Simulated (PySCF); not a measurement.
Someone meant to run M062X/3-21G (PySCF) on C2H6BF3O, triplet, at the geometry of the source list (a higher spin typed on purpose: for a closed-shell molecule this is an excited state).

PySCF was given this input:
```python
from pyscf import gto, scf, dft

mol = gto.Mole()
mol.atom = '''
B    -0.84490000   -0.56930000    1.19510000
F    -0.12640000    0.22900000    2.01150000
F    -0.59430000   -1.87640000    1.32960000
F    -2.13210000   -0.22540000    1.07980000
C     1.11390000   -0.68050000   -0.54940000
O    -0.21590000   -0.20410000   -0.36920000
C    -0.34680000    1.18180000   -0.66980000
H     1.80810000   -0.16810000    0.12210000
H     1.10740000   -1.74470000   -0.32300000
H     1.40880000   -0.52090000   -1.58830000
H    -0.10490000    1.34040000   -1.72240000
H     0.31000000    1.78400000   -0.03640000
H    -0.65763000    1.26355000   -0.61274000
'''
mol.basis = '3-21g'
mol.charge = 0
mol.spin = 2
mol.verbose = 4
mol.build()

mf = dft.UKS(mol)
mf.xc = 'm062x'
mf.kernel()
mf.analyze()
```

What the program printed (banner, timings and long lists left out):

```
PySCF version 2.14.0

[INPUT] verbose = 4
[INPUT] num. atoms = 13
[INPUT] num. electrons = 58
[INPUT] charge = 0
[INPUT] spin (= nelec alpha-beta = 2S) = 2
[INPUT] symmetry False subgroup None
[INPUT] Mole.unit = angstrom
[INPUT] Symbol           X                Y                Z      unit          X                Y                Z       unit  Magmom
[...]
nuclear repulsion = 359.404804452159
number of shells = 47
number of NR pGTOs = 123
number of NR cGTOs = 75
basis = 3-21g
ecp = {}

******** <class 'pyscf.dft.uks.UKS'> ********
method = UKS
initial guess = minao
damping factor = 0
level_shift factor = 0
DIIS = <class 'pyscf.scf.diis.CDIIS'>
diis_start_cycle = 1
diis_space = 8
diis_damp = 0
SCF conv_tol = 1e-09
SCF conv_tol_grad = None
SCF max_cycles = 50
direct_scf = True
direct_scf_tol = 1e-13
number electrons alpha = 30  beta = 28
XC library pyscf.dft.libxc version 7.1.2
    S. Lehtola, C. Steigemann, M. J. T. Oliveira, and M. A. L. Marques,  SoftwareX 7, 1–5 (2018)
XC functionals = m062x
    Y. Zhao and D. G. Truhlar,  Theor. Chem. Acc. 120, 215 (2008)
    Y. Zhao and D. G. Truhlar,  Theor. Chem. Acc. 120, 215 (2008)
radial grids:
    Treutler-Ahlrichs [JCP 102, 346 (1995); DOI:10.1063/1.469408] (M4) radial grids

becke partition: Becke, JCP 88, 2547 (1988); DOI:10.1063/1.454033
pruning grids: <function nwchem_prune>
grids dens level: 3
symmetrized grids: False
atomic radii adjust function: <function treutler_atomic_radii_adjust>
small_rho_cutoff = 0
Set gradient conv threshold to 3.16228e-05
tot grids = 158000
init E= -475.805646436459

cycle= 1 E= -473.318252656297  delta_E= 2.49  |g|= 0.674  |ddm|= 3.76

cycle= 2 E= -473.285683756641  delta_E= 0.0326  |g|= 0.756  |ddm|= 2.77

cycle= 3 E= -473.53934538851  delta_E= -0.254  |g|= 0.0974  |ddm|= 1.51

cycle= 4 E= -473.543718955472  delta_E= -0.00437  |g|= 0.0511  |ddm|= 0.39

cycle= 5 E= -473.545262839535  delta_E= -0.00154  |g|= 0.0175  |ddm|= 0.117

cycle= 6 E= -473.545594428995  delta_E= -0.000332  |g|= 0.00742  |ddm|= 0.0934

cycle= 7 E= -473.545786676973  delta_E= -0.000192  |g|= 0.00418  |ddm|= 0.0995

cycle= 8 E= -473.545847264835  delta_E= -6.06e-05  |g|= 0.00168  |ddm|= 0.0839

cycle= 9 E= -473.545857062407  delta_E= -9.8e-06  |g|= 0.000747  |ddm|= 0.031

cycle= 10 E= -473.545860378316  delta_E= -3.32e-06  |g|= 0.000355  |ddm|= 0.0199

cycle= 11 E= -473.545861282606  delta_E= -9.04e-07  |g|= 0.000201  |ddm|= 0.0103

[...]
converged SCF energy = -473.545861458111  <S^2> = 2.0032015  2S+1 = 3.0021336
Total Energy =                        -473.545861458111290
[...]
spin_pop of  5 O 2px       0.14585
spin_pop of  5 O 2py       0.12111
spin_pop of  5 O 2pz       0.49866
spin_pop of  5 O 3px       0.00132
spin_pop of  5 O 3py       0.00099
spin_pop of  5 O 3pz       0.00046
spin_pop of  6 C 1s        0.00000
spin_pop of  6 C 2s        0.00519
spin_pop of  6 C 3s        0.00037
spin_pop of  6 C 2px       0.00414
spin_pop of  6 C 2py       0.29600
spin_pop of  6 C 2pz       0.04935
spin_pop of  6 C 3px       0.00071
spin_pop of  6 C 3py       0.01340
spin_pop of  6 C 3pz       0.00125
spin_pop of  7 H 1s        0.07521
spin_pop of  7 H 2s        0.00204
spin_pop of  8 H 1s       -0.00938
spin_pop of  8 H 2s        0.00010
spin_pop of  9 H 1s        0.02956
spin_pop of  9 H 2s        0.00283
spin_pop of  10 H 1s        0.03149
spin_pop of  10 H 2s        0.00384
spin_pop of  11 H 1s        0.06028
spin_pop of  11 H 2s        0.00238
spin_pop of  12 H 1s        0.00317
spin_pop of  12 H 2s        0.00182
 ** Mulliken Spin Density (per atom)  **
spin density of  0 B =      0.03795
spin density of  1 F =      0.03709
spin density of  2 F =      0.01452
spin density of  3 F =      0.00908
spin density of  4 C =      0.36965
spin density of  5 O =      0.95795
spin density of  6 C =      0.37041
spin density of  7 H =      0.07725
spin density of  8 H =     -0.00929
spin density of  9 H =      0.03240
spin density of  10 H =      0.03533
spin density of  11 H =      0.06267
spin density of  12 H =      0.00499
 ** Mulliken pop alpha/beta on meta-lowdin orthogonal AOs **
 ** Mulliken pop       alpha | beta **
In total            30.00000 | 28.00000
 ** Mulliken atomic charges   ( Nelec_alpha | Nelec_beta ) **
charge of  0B =      0.53626  (     2.25084      2.21289 )
charge of  1F =     -0.28336  (     4.66023      4.62313 )
charge of  2F =     -0.28245  (     4.64849      4.63396 )
charge of  3F =     -0.28169  (     4.64538      4.63630 )
charge of  4C =     -0.27526  (     3.32245      2.95281 )
charge of  5O =      0.04766  (     4.45514      3.49719 )
charge of  6C =     -0.47752  (     3.42396      3.05355 )
charge of  7H =      0.17009  (     0.45358      0.37633 )
charge of  8H =      0.14214  (     0.42429      0.43357 )
charge of  9H =      0.13280  (     0.44980      0.41740 )
charge of  10H =      0.18857  (     0.42338      0.38805 )
charge of  11H =      0.21609  (     0.42329      0.36062 )
charge of  12H =      0.16666  (     0.41917      0.41418 )
Dipole moment(X, Y, Z, Debye):  3.28900,  1.52474, -3.71719
```

**Question.** What went wrong, and how is it mended?

**Answer.** Atom 13 was placed far too close to atom 7. The run ends without an error, but with the wrong result: -473.54586 Eh against -476.49105 Eh for the correct input (2.95 Eh). Signs: nuclear repulsion 359.40 Eh in place of 351.38 Eh. Mend: move it back to a bonding distance.
```diff
 mol.atom = '''
-B    -0.84490000   -0.56930000    1.19510000
-F    -0.12640000    0.22900000    2.01150000
-F    -0.59430000   -1.87640000    1.32960000
-F    -2.13210000   -0.22540000    1.07980000
-C     1.11390000   -0.68050000   -0.54940000
-O    -0.21590000   -0.20410000   -0.36920000
-C    -0.34680000    1.18180000   -0.66980000
-H     1.80810000   -0.16810000    0.12210000
-H     1.10740000   -1.74470000   -0.32300000
-H     1.40880000   -0.52090000   -1.58830000
-H    -0.10490000    1.34040000   -1.72240000
-H     0.31000000    1.78400000   -0.03640000
-H    -0.65763000    1.26355000   -0.61274000
+    B    -0.844900   -0.569300    1.195100
+    F    -0.126400    0.229000    2.011500
+    F    -0.594300   -1.876400    1.329600
+    F    -2.132100   -0.225400    1.079800
+    C     1.113900   -0.680500   -0.549400
+    O    -0.215900   -0.204100   -0.369200
+    C    -0.346800    1.181800   -0.669800
+    H     1.808100   -0.168100    0.122100
+    H     1.107400   -1.744700   -0.323000
+    H     1.408800   -0.520900   -1.588300
+    H    -0.104900    1.340400   -1.722400
+    H     0.310000    1.784000   -0.036400
+    H    -1.382900    1.454300   -0.479600
 '''
```
